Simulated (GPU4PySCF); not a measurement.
Si(Ph)(OMe)3 (C₉H₁₄O₃Si), SMILES CO[Si](OC)(OC)c1ccccc1.

Coordinates come from a ωB97X-D3(BJ)/def2-TZVP optimisation. The isomer is the one that the SMILES or the coordinates give; other isomers of the formula were not compared. Other conformers were not sampled.

Two levels are set side by side: TDA-PBE/def2-SVPD (GPU4PySCF) and TDA-M06-2X/def2-SVPD (GPU4PySCF). Vertical, same geometry. The lowest singlet is HOMO→LUMO 64 %, HOMO−2→LUMO 36 % with PBE and HOMO→LUMO 56 %, HOMO−1→LUMO+1 42 % with the other functional; states are paired by order. Differences are taken from unrounded values.

```
quantity                               TDA-PBE
-------------------------------------  -------
lowest singlet excitation (eV)            4.92
lowest triplet excitation (TDA) (eV)      4.15
first bright state (f over 0.05) (eV)     5.98
its oscillator strength                   0.10
```

### Question
These are the TDA-PBE values. What does TDA-M06-2X give? (The exact figures need the calculation; the answer reports its results.)

### Answer

```
quantity                               TDA-M06-2X  TDA-PBE minus TDA-M06-2X
-------------------------------------  ----------  ------------------------
lowest singlet excitation (eV)               5.56                     -0.64
lowest triplet excitation (TDA) (eV)         4.51                     -0.36
first bright state (f over 0.05) (eV)        7.47                     -1.49
its oscillator strength                      0.93                     -0.84
```

Functionals without exact exchange tend to place singlet excitations lower, as here. Differences between two approximate levels are no errors against the true value.
